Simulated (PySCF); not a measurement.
Structure problem from calculated spectra and properties.

Elements present: B, C, H and O. Monoisotopic mass: 72.0746 u.

| Property | Result |
| --- | --- |
| Polarisability | 57.8 au [CAM-B3LYP/def2-SVPD] |
| Rotational structure | rotational constants A, B, C: 18.502, 2.263, 2.245 GHz [PBE0-D3(BJ)/def2-SVP] |
| UV, strongest line | among the 10 lowest singlet transitions: S3 at 8.14 eV (152 nm, f = 0.195) [TDDFT CAM-B3LYP/def2-SVPD] |
| Valence photoelectron | vertical ionisation energy: 11.05 eV [ΔSCF CAM-B3LYP/def2-SVPD] |
| Dipole | 1.84 D [CAM-B3LYP/def2-SVPD] |
| XPS | B1s 196.5, C1s 290.9, C1s 290.9, C1s 292.3, O1s 538.9 eV [ΔSCF SCAN, pcX-2 on the ionised atom, pcseg-1 elsewhere, spin-free X2C] |
| 13C NMR | chemical shifts (computed TMS as zero) by class: 80.4 (1 C), 29.3 (1 C), 11.0 (1 C) ppm [GIAO PBE0/pcSseg-1] |
| NMR, other nuclei | isotropic shieldings of nuclei other than C and H, by class: 54 (1 B), 91 (1 O) ppm [GIAO PBE0/pcSseg-1] |

The electronic properties come from PySCF, for the isolated species, density fitting. Levels stand in brackets. One conformer (not necessarily the lowest) at the PBE0-D3(BJ)/def2-SVP geometry, without solvent, vibrations or thermal averaging. NMR values are class means; diastereotopic atoms form classes of their own.

**Question.** Which formula fits the mass and the elements?

**Answer.** C3H9BO (calculated 72.0746). No other formula that holds each of these elements comes within 0.0003 u with a fitting electron parity and a possible valence count.

**Question.** Give a SMILES that accounts for the data.

**Answer.** Numbering: `[BH2:1][O:2][CH2:3][CH2:4][CH3:5]`. 3 carbons fall into 3 classes; from least to most shielded: sp3 carbon bound to oxygen [C3] (80.4 ppm), chain CH2 carbon [C4] (29.3 ppm), methyl carbon [C5] (11.0 ppm). The other shieldings belong to: 54 ppm, three-coordinate boron [B1]; 91 ppm, boron-bound oxygen [O2]. The core levels belong to: B1s 196.5 eV, three-coordinate boron [B1]; C1s 290.9 eV, chain CH2 carbon [C4]; C1s 290.9 eV, methyl carbon [C5]; C1s 292.3 eV, sp3 carbon bound to oxygen [C3]; O1s 538.9 eV, boron-bound oxygen [O2]. The hole state at 196.5 eV has ⟨S²⟩ = 0.84 against 0.75, so that value is less sure. The first electron is taken from the HOMO, whose largest Löwdin shares are 0.33 on the boron-bound oxygen, 0.27 on the three-coordinate boron, 0.16 on a B–H hydrogen and 0.14 on a B–H hydrogen. The optimised geometry has point group C1 and is an asymmetric top. Structure: `BOCCC`. Computed isomers that give other values at the same levels: `CCB(C)O` (13C chemical shifts (computed TMS as zero) by class: 15.3 (1 C), 11.1 (1 C), 5.8 (1 C) ppm); `CCBOC` (13C chemical shifts (computed TMS as zero) by class: 53.4 (1 C), 13.1 (1 C), 11.0 (1 C) ppm); `CBOCC` (rotational constant A: 16.501 GHz; this holds for the one conformer computed). The assignments are read from this structure; whether some other isomer fits the data as well wasn't checked.

The values belong to the conformer `[BH2:1][O:2][CH2:3][CH2:4][CH3:5]`: B1–O2–C3–C4 -113°, O2–C3–C4–C5 -176°.

Cost: 7 timed runs behind this (inputs of 14 atoms) took 9.6 s to 3.8 min of wall time each (median 34 s), on one thread of various Arm Neoverse processors. For example: PBE0/pcSseg-1 NMR shielding (3 runs), 9.6 to 19 s each; PBE0-D3(BJ)/def2-SVP geometry optimisation (2 runs), 34 to 65 s each; TDDFT CAM-B3LYP/def2-SVPD, 3.8 min. The times give a sense of scale, and aren't a controlled comparison. The hosts were shared, so the times are rough.
